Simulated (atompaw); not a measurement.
An all-electron radial function and its pseudo partner (californium (Cf))

Columns: radius, all-electron u(r) and pseudo u(r) of the 7p shell (level -1.08 eV) of californium in the configuration [Xe] 4f14 5d10 5f9.5 6s2 6p6 6d0.5 7s2 7p0; LDA (PW92), scalar-relativistic, PAW (atompaw) scheme, atompaw 4.2.0.5.

| r (bohr) | all-electron | pseudo |
| --- | --- | --- |
| 0.115 | 0.0472 | -0.0104 |
| 0.231 | -0.0721 | -0.0409 |
| 0.346 | -0.0059 | -0.0871 |
| 0.462 | 0.0886 | -0.1446 |
| 0.577 | 0.1021 | -0.2055 |
| 0.692 | 0.0516 | -0.2636 |
| 0.808 | -0.0226 | -0.3127 |
| 0.923 | -0.0910 | -0.3469 |
| 1.038 | -0.1414 | -0.3636 |
| 1.154 | -0.1708 | -0.3613 |
| 1.269 | -0.1805 | -0.3410 |
| 1.385 | -0.1741 | -0.3051 |
| 1.500 | -0.1557 | -0.2580 |
| 1.615 | -0.1286 | -0.2038 |
| 1.731 | -0.0953 | -0.1463 |
| 1.846 | -0.0588 | -0.0902 |
| 1.962 | -0.0201 | -0.0368 |
| 2.077 | 0.0189 | 0.0115 |
| 2.192 | 0.0574 | 0.0550 |
| 2.308 | 0.0952 | 0.0948 |
| 2.423 | 0.1312 | 0.1312 |
| 2.538 | 0.1653 | 0.1653 |
| 2.654 | 0.1977 | 0.1977 |
| 2.769 | 0.2277 | 0.2277 |
| 2.885 | 0.2558 | 0.2558 |
| 3.000 | 0.2814 | 0.2814 |

(1) How many radial nodes do the two functions have?

(2) At about which radius was the pseudo-wave matched?

(3) Is the pseudo-wave norm-conserving?

## Answers

(1) The all-electron 7p function has n − l − 1 = 5 (the table is too coarse to show those close to the nucleus); the pseudo-wave has 1, since 1 lower shell of the same l stays in the valence.

(2) 2.55 bohr. The columns agree to 0.0005 from 2.31 bohr on; several derivatives are matched, so the curves merge somewhat inside the radius.

(3) No, it belongs to a PAW set: the norm inside the radius is not constrained, and the difference is carried by the augmentation charge.

Run time: the atompaw run behind this took 16 s of wall time on one thread (processor not recorded).
